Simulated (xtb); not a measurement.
xtb input (GFN2-xTB):

```bash
xtb mol.xyz --gfn 2 --sp --chrg 0 --uhf 0
```
mol.xyz:
```
2

K     -0.00000000    -0.00000000    -1.27568737
Cl     0.00000000     0.00000000     1.42576824
```

End of the output:

```
         :::::::::::::::::::::::::::::::::::::::::::::::::::::
         ::                     SUMMARY                     ::
         :::::::::::::::::::::::::::::::::::::::::::::::::::::
         :: total energy              -4.804632407472 Eh    ::
         :: gradient norm              0.007860304479 Eh/a0 ::
         :: HOMO-LUMO gap              1.481230907500 eV    ::
         ::.................................................::
         :: SCC energy                -4.806151450875 Eh    ::
         :: -> isotropic ES            0.082751946321 Eh    ::
         :: -> anisotropic ES         -0.000057821914 Eh    ::
         :: -> anisotropic XC         -0.000997094561 Eh    ::
         :: -> dispersion             -0.000483633364 Eh    ::
         :: repulsion energy           0.001519043403 Eh    ::
         :: add. restraining           0.000000000000 Eh    ::
         :: total charge               0.000000000001 e     ::
         :::::::::::::::::::::::::::::::::::::::::::::::::::::

           -------------------------------------------------
          |                Property Printout                |
           -------------------------------------------------

    * Orbital Energies and Occupations

         #    Occupation            Energy/Eh            Energy/eV
      -------------------------------------------------------------
         1        2.0000           -0.9725431             -26.4642
         2        2.0000           -0.3692311             -10.0473
         3        2.0000           -0.3592654              -9.7761
         4        2.0000           -0.3592654              -9.7761 (HOMO)
         5                         -0.3048312              -8.2949 (LUMO)
         6                         -0.1259531              -3.4274
         7                         -0.1259531              -3.4274
         8                          0.0700363               1.9058
         9                          0.1243183               3.3829
        10                          0.1249640               3.4004
        11                          0.1249640               3.4004
        12                          0.1272555               3.4628
        13                          0.1272555               3.4628
      -------------------------------------------------------------
                  HL-Gap            0.0544342 Eh            1.4812 eV
             Fermi-level           -0.3317317 Eh           -9.0269 eV

     #   Z          covCN         q      C6AA      α(0)
     1  19 K        0.674     0.664   265.983    61.130
Note: The following floating-point exceptions are signalling: IEEE_UNDERFLOW_FLAG IEEE_DENORMAL
normal termination of xtb
     2  17 Cl       0.674    -0.664   121.317    16.845

 Mol. C6AA /au·bohr⁶  :        655.458599
 Mol. C8AA /au·bohr⁸  :      79779.327429
 Mol. α(0) /au        :         77.974678

Wiberg/Mayer (AO) data.
largest (>0.10) Wiberg bond orders for each atom

 ---------------------------------------------------------------------------
     #   Z sym  total        # sym  WBO       # sym  WBO       # sym  WBO
 ---------------------------------------------------------------------------
     1  19 K    0.604 --     2 Cl   0.604
     2  17 Cl   0.604 --     1 K    0.604
 ---------------------------------------------------------------------------

Topologies differ in total number of bonds
Writing topology from bond orders to xtbtopo.mol

molecular dipole:
                 x           y           z       tot (Debye)
 q only:        0.000       0.000      -3.389
   full:        0.000      -0.000      -3.234       8.220
molecular quadrupole (traceless):
                xx          xy          yy          xz          yz          zz
 q only:        0.481       0.000       0.481       0.000       0.000      -0.961
  q+dip:       -0.226       0.000      -0.226       0.000      -0.000       0.453
   full:       -0.170      -0.000      -0.170       0.000      -0.000       0.339

           -------------------------------------------------
          | TOTAL ENERGY               -4.804632407472 Eh   |
          | GRADIENT NORM               0.007860304479 Eh/α |
          | HOMO-LUMO GAP               1.481230907500 eV   |
           -------------------------------------------------

------------------------------------------------------------------------
------------------------------------------------------------------------
 total:
 SCF:
```
